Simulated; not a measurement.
The gradient vanishes at this geometry of C2H8F2Si2 (drawn as FC[SiH]([SiH3])CF) (point group Cs).

```xyz
14

F      0.2651     2.2843     1.7207
C     -0.5592     1.2867     1.2208
Si     0.4373    -0.0964     0.3821
Si    -1.0791    -1.7655    -0.3064
C      1.3545     0.5302    -1.1590
F      2.3205     1.4720    -0.8354
H     -1.1483     0.8819     2.0516
H     -1.2614     1.7450     0.5145
H      1.4259    -0.6409     1.3501
H     -1.0031    -1.9496    -1.7820
H     -0.7842    -3.0666     0.3491
H     -2.4716    -1.3658     0.0376
H      1.8478    -0.3022    -1.6737
H      0.6561     0.9869    -1.8701
```
Charge 0, spin multiplicity 1.

Task: Minimum or saddle, according to PBE0/def2-TZVP, restricted?

Result: First-order saddle, 67i cm⁻¹. Harmonic wavenumbers (cm⁻¹): 67i, 60, 69, 101, 101, 198 (the lowest ones). The lowest imaginary mode moves mainly H11, H12, H10. Stepping 0.2 Å along it and relaxing lowers the energy by only 0.001 eV: the surface is so flat that the optimisation stops almost at once, still beside the same saddle (67i cm⁻¹). Further pushes lead 0.021 eV lower still, to a minimum (same bonds; Cs). Another start of this set ends 0.070 eV lower than the final point (same bonds; that end against this one: another conformation, F–C–Si–Si torsions 54/179° against 176°; C1).
